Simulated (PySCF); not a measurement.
Isomers of C7H10F2O2, mass 164.065 u with the commonest isotopes. The calculation used PBE0/pcSseg-1 in PySCF (dipole) on a GFN2-xTB geometry, gas phase. One conformer each, none proved a minimum here; rigid rotors.

Problem. Order these by radius of gyration √(Σ m r²/M), largest first.
A. `[CH2:1]=[CH:2][CH2:3][O:4][C:5](=[O:6])[C@H:7]([CH3:8])[CH:9]([F:10])[F:11]` with C1–C2–C3–O4 134°, C2–C3–O4–C5 -177°, C3–O4–C5–O6 0°, O4–C5–C7–C8 -105°, C5–C7–C9–F10 177°
B. `[CH3:1][C@@H:2]1[CH2:3][C:4](=[O:5])[O:6][CH2:7][C@H:8]1[CH:9]([F:10])[F:11]` with C7–C8–C9–F10 57°, C1–C2–C3–C4 -85°, C2–C3–C4–O5 129°, C3–C4–O6–C7 6°, C4–O6–C7–C8 51°
C. `[F:1][CH:2]([F:3])[O:4][C@@:5]12[CH2:6][CH2:7][CH2:8][CH2:9][C@@H:10]1[O:11]2` with F1–C2–O4–C5 -86°, C2–O4–C5–C6 90°, O4–C5–C6–C7 168°, C5–C6–C7–C8 -51°, C6–C7–C8–C9 68°, C7–C8–C9–C10 -49°
D. `[CH2:1]=[CH:2][CH2:3][C@@H:4]1[O:5][CH2:6][C@H:7]1[O:8][CH:9]([F:10])[F:11]` with C1–C2–C3–C4 -120°, C2–C3–C4–O5 172°, C6–C7–O8–C9 -89°, C7–O8–C9–F10 73°
E. `[CH2:1]=[C:2]1[C@@H:3]([CH2:4][O:5][CH3:6])[C@H:7]1[O:8][CH:9]([F:10])[F:11]` with C2–C3–C4–O5 153°, C3–C4–O5–C6 -179°, C3–C7–O8–C9 -80°, C7–O8–C9–F10 -84°
F. `[CH3:1][C@@H:2]1[CH2:3][O:4][CH2:5][C@H:6]([CH:7]([F:8])[F:9])[C:10]1=[O:11]` with C5–C6–C7–F8 -44°, C1–C2–C3–O4 180°, C2–C3–O4–C5 64°, C3–O4–C5–C6 -62°, O4–C5–C6–C7 177°

Solution. A (2.712 Å), D (2.506 Å), E (2.386 Å), C (2.351 Å), B (2.304 Å), F (2.279 Å).

Problem. Order these by out-of-plane moment Σ m c² = (Ia + Ib − Ic)/2, largest first.
A. `[CH2:1]=[CH:2][CH2:3][C@@H:4]1[O:5][CH2:6][C@H:7]1[O:8][CH:9]([F:10])[F:11]` with C1–C2–C3–C4 -120°, C2–C3–C4–O5 172°, C6–C7–O8–C9 -89°, C7–O8–C9–F10 73°
B. `[CH2:1]=[CH:2][CH2:3][O:4][C:5](=[O:6])[C@H:7]([CH3:8])[CH:9]([F:10])[F:11]` with C1–C2–C3–O4 134°, C2–C3–O4–C5 -177°, C3–O4–C5–O6 0°, O4–C5–C7–C8 -105°, C5–C7–C9–F10 177°
C. `[CH3:1][C@@H:2]1[CH2:3][C:4](=[O:5])[O:6][CH2:7][C@H:8]1[CH:9]([F:10])[F:11]` with C7–C8–C9–F10 57°, C1–C2–C3–C4 -85°, C2–C3–C4–O5 129°, C3–C4–O6–C7 6°, C4–O6–C7–C8 51°
D. `[CH3:1][C@@H:2]1[CH2:3][O:4][CH2:5][C@H:6]([CH:7]([F:8])[F:9])[C:10]1=[O:11]` with C5–C6–C7–F8 -44°, C1–C2–C3–O4 180°, C2–C3–O4–C5 64°, C3–O4–C5–C6 -62°, O4–C5–C6–C7 177°
E. `[CH2:1]=[C:2]1[C@@H:3]([CH2:4][O:5][CH3:6])[C@H:7]1[O:8][CH:9]([F:10])[F:11]` with C2–C3–C4–O5 153°, C3–C4–O5–C6 -179°, C3–C7–O8–C9 -80°, C7–O8–C9–F10 -84°

Solution. B (76.74 u·Å²), C (74.07 u·Å²), E (64.01 u·Å²), D (55.48 u·Å²), A (43.40 u·Å²).

Problem. Order these by rotational constant A, largest first.
A. `[CH3:1][C@@H:2]1[CH2:3][O:4][CH2:5][C@H:6]([CH:7]([F:8])[F:9])[C:10]1=[O:11]` with C5–C6–C7–F8 -44°, C1–C2–C3–O4 180°, C2–C3–O4–C5 64°, C3–O4–C5–C6 -62°, O4–C5–C6–C7 177°
B. `[CH3:1][C@@H:2]1[CH2:3][C:4](=[O:5])[O:6][CH2:7][C@H:8]1[CH:9]([F:10])[F:11]` with C7–C8–C9–F10 57°, C1–C2–C3–C4 -85°, C2–C3–C4–O5 129°, C3–C4–O6–C7 6°, C4–O6–C7–C8 51°
C. `[CH2:1]=[C:2]1[C@@H:3]([CH2:4][O:5][CH3:6])[C@H:7]1[O:8][CH:9]([F:10])[F:11]` with C2–C3–C4–O5 153°, C3–C4–O5–C6 -179°, C3–C7–O8–C9 -80°, C7–O8–C9–F10 -84°
D. `[CH2:1]=[CH:2][CH2:3][O:4][C:5](=[O:6])[C@H:7]([CH3:8])[CH:9]([F:10])[F:11]` with C1–C2–C3–O4 134°, C2–C3–O4–C5 -177°, C3–O4–C5–O6 0°, O4–C5–C7–C8 -105°, C5–C7–C9–F10 177°
E. `[CH2:1]=[CH:2][CH2:3][C@@H:4]1[O:5][CH2:6][C@H:7]1[O:8][CH:9]([F:10])[F:11]` with C1–C2–C3–C4 -120°, C2–C3–C4–O5 172°, C6–C7–O8–C9 -89°, C7–O8–C9–F10 73°
F. `[F:1][CH:2]([F:3])[O:4][C@@:5]12[CH2:6][CH2:7][CH2:8][CH2:9][C@@H:10]1[O:11]2` with F1–C2–O4–C5 -86°, C2–O4–C5–C6 90°, O4–C5–C6–C7 168°, C5–C6–C7–C8 -51°, C6–C7–C8–C9 68°, C7–C8–C9–C10 -49°

Solution. F (2576 MHz), D (2466 MHz), B (1913 MHz), A (1854 MHz), E (1506 MHz), C (1093 MHz).

| SMILES | point group | Ia (u·Å²) | Ib (u·Å²) | Ic (u·Å²) | κ | μa (D) | μb (D) | μc (D) |
| --- | --- | --- | --- | --- | --- | --- | --- | --- |
| C[C@@H]1COC[C@H](C(F)F)C1=O | C1 | 272.65 | 634.80 | 796.48 | -0.73 | 2.30 | 0.78 | 1.12 |
| C=CC[C@@H]1OC[C@H]1OC(F)F | C1 | 335.64 | 738.31 | 987.15 | -0.65 | 1.48 | 1.12 | 1.82 |
| C=C1[C@@H](COC)[C@H]1OC(F)F | C1 | 462.31 | 536.10 | 870.40 | 0.41 | 3.18 | 1.96 | 0.27 |
| FC(F)O[C@@]12CCCC[C@@H]1O2 | C1 | 196.15 | 754.44 | 863.59 | -0.91 | 3.56 | 0.09 | 0.03 |
| C=CCOC(=O)[C@H](C)C(F)F | C1 | 204.94 | 1078.27 | 1129.73 | -0.98 | 2.38 | 1.51 | 0.67 |
| C[C@@H]1CC(=O)OC[C@H]1C(F)F | C1 | 264.16 | 680.55 | 796.58 | -0.83 | 2.71 | 2.75 | 0.63 |

Run times: 6 timed runs behind this (PBE0/pcSseg-1 NMR shielding; inputs of 21 atoms) needed 47 s to 2.3 min of wall time each (median 56 s), on one thread of Arm Neoverse V1 or Intel Xeon Platinum 8259CL (where recorded). Some hosts were shared with other jobs, which can slow a run.
